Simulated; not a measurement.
Reactions of `[OH][AlH][CH2]Br`.

Program: an electronic-structure code. Geometries: PBE0-D4/def2-TZVP. ΔE: electronic, gas phase. CCSD(T)/CBS adds triple-zeta CCSD(T) − MP2 to the extrapolated MP2 energy (def2 sets, frozen cores). This one scheme is used for every species. For Br outer-core shells are correlated without core-valence functions, which leaves a few kJ/mol of doubt a bond. Scalar relativity is left out up to krypton. Each species was taken in one conformer, which may not be the lowest. Close contacts that the SMILES don't draw, and that count in the energies: Br···Al 2.72 Å in `[OH][AlH][CH2]Br`.

```json
{"reaction": "`[OH][AlH][CH2]Br` + `BO` → `B[O][AlH][OH]` + `CBr`", "CCSD(T)/CBS(def2) (kJ/mol)": "-132"}
{"reaction": "`[OH][AlH][CH2]Br` + `C=C` → `C=CCBr` + `[OH][AlH2]`", "CCSD(T)/CBS(def2) (kJ/mol)": "35"}
{"reaction": "`[OH][AlH][CH2]Br` + NH₃ → `[NH2][AlH][OH]` + `CBr`", "CCSD(T)/CBS(def2) (kJ/mol)": "?"}
{"reaction": "`[OH][AlH][CH2]Br` + H₂ → `[CH3][AlH][OH]` + HBr", "CCSD(T)/CBS(def2) (kJ/mol)": "?"}
{"reaction": "`[OH][AlH][CH2]Br` + CH₃NH₂ → `C[NH][AlH][OH]` + `CBr`", "CCSD(T)/CBS(def2) (kJ/mol)": "-83"}
{"reaction": "`[OH][AlH][CH2]Br` + `[F][ZnH]` → `[OH][AlH][Zn][F]` + `CBr`", "CCSD(T)/CBS(def2) (kJ/mol)": "-36"}
```

(1) Fill in the missing values. (Best estimate.)

Largest T1 diagnostic: 0.018, for `[F][ZnH]`.

Answers

(1) The program gave: `[OH][AlH][CH2]Br` + NH₃ → `[NH2][AlH][OH]` + `CBr`: -85.1 kJ/mol; `[OH][AlH][CH2]Br` + H₂ → `[CH3][AlH][OH]` + HBr: -71.5 kJ/mol.

Wall-clock times of runs on species here (2 to 10 atoms): PBE0-D4/def2-TZVP relaxation (16 runs), 0.15 to 54 s each; PBE0-D4/def2-TZVP vibrational analysis (15 runs), 0.15 s to 2.4 min each. They ran on 2 to 4 threads of various AMD EPYC, Arm Neoverse and Intel Xeon processors (where recorded). Some hosts were shared with other jobs. The program was a development build.
